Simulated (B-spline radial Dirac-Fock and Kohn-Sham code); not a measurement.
## The M4-N45N45 Auger spectrum of Fm

System: the free fermium atom, configuration [Rn] 5f12 6d1 7s1 (an excited configuration).

The run's input, task.json:

```json
{"items": [{
  "Z": 100,
  "q": 0,
  "cfg": [[1, 0, 2], [2, 0, 2], [2, 1, 6], [3, 0, 2], [3, 1, 6], [3, 2, 10], [4, 0, 2], [4, 1, 6], [4, 2, 10], [4, 3, 14], [5, 0, 2], [5, 1, 6], [5, 2, 10], [5, 3, 12], [6, 0, 2], [6, 1, 6], [6, 2, 1], [7, 0, 1]],
  "A": 257,
  "rrms": 5.8852,
  "do": ["binding", "quiet", "double"]
}]}
```

Run with: `python xray_run.py task.json out`

Level of theory: Dirac-Fock ΔSCF + Breit + QED; a radial B-spline solver. The two-hole levels come from diagonalising the Coulomb interaction among the jj configurations; intensities are independent-particle Coulomb rates. Kinetic energies are from the vacuum level. Correlation and solid-state effects are left out. Open outer shells are spectators and are not coupled to the holes.

| kinetic energy (eV) | J | leading jj holes (weight) | leading LS term (weight) |
| --- | --- | --- | --- |
| 2561.4 | 0 | N4N4 (1.00) | ³P0 (0.53) |
| 2574.7 | 2 | N4N4 (1.00) | ³F2 (0.63) |
| 2635.9 | 4 | N4N5 (1.00) | ¹G4 (0.84) |
| 2636.8 | 1 | N4N5 (1.00) | ³P1 (1.00) |
| 2639.1 | 2 | N4N5 (1.00) | ³P2 (0.51) |
| 2644.4 | 3 | N4N5 (1.00) | ³F3 (1.00) |
| 2693.8 | 0 | N5N5 (1.00) | ¹S0 (0.53) |
| 2705.1 | 2 | N5N5 (1.00) | ¹D2 (0.49) |
| 2709.8 | 4 | N5N5 (1.00) | ³F4 (0.84) |

The intensity is shared as follows: 2635.9 eV 28.7 %, 2574.7 eV 25.7 %, 2644.4 eV 14.3 %, 2639.1 eV 13.2 %, 2636.8 eV 8.9 %, 2561.4 eV 8.4 %, 2705.1 eV 0.4 %, 2709.8 eV 0.1 %, 2693.8 eV 0.1 %.

The strongest line, by its leading LS label ¹G4, lies at 2635.9 eV. The mean weight of the leading component is 1.00 in jj and 0.71 in LS coupling, so jj labels describe these levels better.

Values without a named source are computed, but for edge energies of neutral atoms, which are taken from tables.
